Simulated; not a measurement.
`B[SiH](Cl)[SnH3]` + `Cl[SiH](Cl)Cl` → `Cl[Si](Cl)(Cl)[SnH3]` + `B[SiH2]Cl` at 500 K and 1 bar (formal exchange of groups at the Sn–Si bond).

Gas-phase electronic energies from the program, PBE0-D4/def2-TZVP geometries. CCSD(T)/CBS is the MP2 limit (def2-TZVPP, def2-QZVPP) plus CCSD(T) − MP2 in def2-TZVPP, frozen cores. This one scheme is used for every species. def2 core potentials past Kr. For Sn outer-core shells are correlated without core-valence functions, which leaves a few kJ/mol of doubt a bond.

| species | CCSD(T)/CBS energy (Eh) | H − E (kJ/mol) | S (J/(mol·K)) |
| --- | --- | --- | --- |
| `B[SiH](Cl)[SnH3]` | -991.28328 | 188.1 | 462.4 |
| `Cl[SiH](Cl)Cl` | -1669.16736 | 70.1 | 357.2 |
| `Cl[Si](Cl)(Cl)[SnH3]` | -1884.38755 | 122.5 | 475.1 |
| `B[SiH2]Cl` | -776.05948 | 134.7 | 351.5 |

H − E and S are ideal-gas, rigid-rotor, harmonic terms from PBE0-D4/def2-TZVP, for one conformer and one mirror image of each species. 1 Eh = 2625.50 kJ/mol, R = 8.31446 J/(mol·K).

Q: By hand: ΔE, ΔH, ΔS and ΔG.

A: ΔE = (-1884.38755) + (-776.05948) − (-991.28328) − (-1669.16736) = 0.00361 Eh = 9.5 kJ/mol. Δ(H − E) = 122.5 + 134.7 − 188.1 − 70.1 = -1.0, so ΔH = 8.5 kJ/mol. ΔS = 475.1 + 351.5 − 462.4 − 357.2 = 7.0 J/(mol·K). ΔG = 8.5 − 500 × (7.0)/1000 = 5.0 kJ/mol.

Q: By hand: the equilibrium constant, and the temperature at which ΔG would vanish if ΔH and ΔS stayed fixed.

A: log₁₀ K = −ΔG/(RT ln 10) = -0.5. ΔG = 0 at ΔH/ΔS = 1214 K, though so small a ΔH makes that figure unsure.

TΔS isn't small against ΔH here. The sign of ΔG lies within the doubt. A doubt of 5 kJ/mol in ΔE shifts log₁₀ K by 0.5 here. Other conformers and mirror images would add mixing entropy, several J/(mol·K) or more a flexible species. Modes under 60 cm⁻¹, often nearly free rotors, make the harmonic entropy too high. These are equilibria of isolated gas molecules and say nothing of rates. Largest T1 diagnostic: 0.013 (customary marks: 0.02 for closed shells, 0.045 for open ones).

Wall-clock times of runs on species here (5 to 10 atoms): PBE0-D4/def2-TZVPP single point (4 runs), 1.4 to 12 s each; MP2/def2-QZVPP single point (3 runs), 7.5 to 44 s each; PBE0-D4/def2-TZVP relaxation (4 runs), 6.5 s to 3 min each; PBE0-D4/def2-TZVP vibrational analysis (4 runs), 30 s to 6.9 min each. They ran on 2 to 4 threads of Arm Neoverse V2 or Intel Xeon at 2.5 GHz. The hosts were shared, so the times are rough. The program was a development build.
